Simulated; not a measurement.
Reactions of C₃H₆F₂Si, SMILES `FC[Si]1(F)CC1`.

Gas-phase electronic energies from the program, PBE0-D4/def2-TZVP geometries. CBS: MP2 limit from def2 TZ/QZ plus the TZ coupled-cluster correction, frozen cores. This one scheme is used for every species, atoms too. For atomizations the MP2-based limit and the directly extrapolated one differ by several kJ/mol either way, and by 10 to 25 for some Ge, Se and Sn compounds, so smaller differences from it don't rank the levels. DFT in def2-TZVPP. Open shells (•) are unrestricted, without spin–orbit coupling. Spin–orbit coupling would lower the free atoms: a little for C, F, Si. def2 core potentials past Kr. For Br, Sn outer-core shells are correlated without core-valence functions, so the limit isn't a true one: a few kJ/mol of doubt a bond, and 10 to 20 or more in all where bonds break to atoms. Scalar relativity is left out up to krypton. One conformer a species, not always the lowest.

```
                                                             reaction  ωB97X-V (kJ/mol)  ωB97M-V (kJ/mol)  B2PLYP (kJ/mol)  HF/CBS(def2) (kJ/mol)  CCSD(T)/CBS(def2) (kJ/mol)
                           `FC[Si]1(F)CC1` + H₂ → `F[SiH]1CC1` + `CF`               -37               -35              -43                    -65                         -39
                             `FC[Si]1(F)CC1` → `F[SiH]1CC1` + `[CH]F`               387               381              379                    331                         380
`FC[Si]1(F)CC1` + `[SH][SnH2][Cl]` → `FC[S][SnH2][Cl]` + `F[SiH]1CC1`                25                27               26                     31                          23
                                  `FC[Si]1(F)CC1` → `FC1(F)CC[SiH2]1`               120               126              134                    132                         131
                        `FC[Si]1(F)CC1` + H₂S → `F[Si]1(S)CC1` + `CF`               -76               -76              -80                    -80                         -81
                  `FC[Si]1(F)CC1` + SiH₄ → `F[Si]1([SiH3])CC1` + `CF`               -21               -16              -22                    -16                         -24
                       `FC[Si]1(F)CC1` + HBr → `F[Si]1(Br)CC1` + `CF`              -107              -107             -111                   -120                        -113
                           `FC[Si]1(F)CC1` + H₂ → `FC[SiH]1CC1` + H–F               109               110              108                    111                         103
                           `FC[Si]1(F)CC1` → 3 C• + 2 F• + 6 H• + Si•              4727              4726             4658                   3468                        4709
                                 `FC[Si]1(F)CC1` → `F/C=C(\[SiH3])CF`               165               168              162                    144                         168
```

Largest T1 diagnostic: 0.018, for `[CH]F`.

Wall-clock times of runs on species here (2 to 12 atoms): PBE0-D4/def2-TZVPP single point (17 runs), 0.05 to 7 s each; B97M-V/def2-TZVPP single point (12 runs), 0.15 to 13 s each; wB97X-V/def2-TZVPP single point (17 runs), 0.15 to 16 s each; wB97M-V/def2-TZVPP single point (17 runs), 0.15 to 23 s each; PBE0-D4/def2-TZVP relaxation (17 runs), 0.15 to 91 s each; CCSD(T)/def2-TZVPP single point (17 runs), 0.1 s to 8 min each. They ran on 2 to 4 threads of various AMD EPYC, Arm Neoverse and Intel Xeon processors (where recorded). Some hosts were shared with other jobs. The program was a development build.
